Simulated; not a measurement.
Task: Valence configurations of the thorium ion Th2+ (all share [Rn]). All-electron calculation, non-relativistic Kohn-Sham, PBE, spin-unpolarised, spherical densities, point nucleus; relativity is left out, which matters for an element this heavy. Program: a radial shooting solver on a logarithmic mesh with Libxc functionals. Order these by energy: 7s1 7p1; 5f1 6d1; 6d1 7p1; 5f1.5 6d0.5; 5f1 7s1; 5f0.5 6d1 7s0.5; 5f1 7p1; 6d1 7s1; 6d2; 5f1 6d0.5 7s0.5.

Result: From the lowest, in eV above it: 5f1.5 6d0.5 0.000; 5f1 6d1 1.772; 5f1 6d0.5 7s0.5 2.920; 5f1 7s1 4.203; 5f0.5 6d1 7s0.5 5.451; 6d2 7.078; 5f1 7p1 7.280; 6d1 7s1 10.261; 6d1 7p1 13.505; 7s1 7p1 17.447. NIST lists [Rn] 5f1 6d1 as the ground configuration; this level of theory puts 5f1.5 6d0.5 lower, by 1.772 eV. The energies are those of spherical spin-averaged densities, not of single terms. Relativity is left out, which favours d and f over s occupation in heavy atoms.

Time and hardware: 10 timed runs behind this needed 0.18 to 0.21 s of wall time each (median 0.2 s), on one thread (processor not recorded).
